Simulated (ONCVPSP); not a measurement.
Scattering properties, ONCV potential for Am

Am, optimised norm-conserving Vanderbilt (ONCV), made with ONCVPSP 4.0.1 (revPBE, scalar-relativistic). Core [Xe] 4f14 5d10, reference 5f7 6s2 6p6 7s1 7p1. Waves: 6s+7s: rc 2.25 bohr, ncon 3, nbas 7, qcut 4.3 1/bohr, 2 projectors; 6p+7p: rc 2.80 bohr, ncon 4, nbas 8, qcut 4.7 1/bohr, 2 projectors; d scattering state at 0.04 Ha: rc 2.10 bohr, ncon 3, nbas 8, qcut 5.4 1/bohr, 1 projector; 5f: rc 1.55 bohr, ncon 5, nbas 10, qcut 10.8 1/bohr, local. Local part: the f channel. Core correction: Teter function, fcfact 1.75, rcfact 1.6.

In the d channel the program set the typed energies aside and used 0.050 Ha.

The phase is arctan(r·R′/R) of the radial function R(r), unwrapped; energies in Ha, scanned from -3 to 5 Ha. A pole is an energy at which the radial function vanishes at the test radius. The pseudo phase is shifted by a multiple of π to meet the all-electron one at the reference energy, and phase errors are pseudo minus all-electron; the curves can meet again beyond the range given. Levels narrower than the energy grid can be missing from the lists of poles. Where the grid stepped over a known ghost or core level, its pole and its step of π were put in at the level’s energy.

For each channel, where are the poles, and over which energies does the pseudopotential scatter like the atom?

| channel | radius (bohr) | reference energy (Ha) | poles, all-electron | poles, pseudo | unbroken range about the reference energy with phases within 0.05 rad | phase error 1 Ha above the reference energy (rad) |
| --- | --- | --- | --- | --- | --- | --- |
| s | 2.28 | -0.18 | -1.71, 3.59 | -1.71, 3.20 | below 3.6 | -0.008 |
| p | 2.83 | -0.06 | -0.75, 2.48 | -1.56, -0.75, 2.46 | -1.6 to 3.7 | -0.000 |
| d | 2.13 | 0.05 | 1.91 | -0.24, 2.02 | -0.1 to 3.9 | +0.011 |
| f | 1.58 | -0.15 | 0.82 | 0.85 | below 2.4 | +0.008 |

Note: ghosts flagged at negative energy: s at -159.8 eV, p at -42.6 eV, d at -6.6 eV; no localised positive-energy state flagged. A true bound ghost makes a file unfit for plane-wave use.

Phases in the d channel:

```tsv
E (Ha)	all-electron	pseudo
-2.98	1.313	4.444
-2.54	1.278	4.409
-2.10	1.230	4.358
-1.66	1.154	4.278
-1.22	1.020	4.133
-0.78	0.723	3.807
-0.34	-0.035	2.955
0.10	-0.894	-0.893
0.54	-1.251	-1.242
0.98	-1.409	-1.398
1.42	-1.500	-1.488
1.86	-1.564	-1.551
2.30	-1.618	-1.603
2.74	-1.672	-1.654
3.18	-1.736	-1.712
3.62	-1.829	-1.794
4.06	-2.009	-1.946
4.50	-2.518	-2.370
4.94	-3.709	-3.616
```

The phases are scanned on a grid, which can step over a narrow ghost, so a range of agreement may be shorter than given.

Cost: the ONCVPSP run behind this needed 8.2 s of wall time on one thread (processor not recorded).
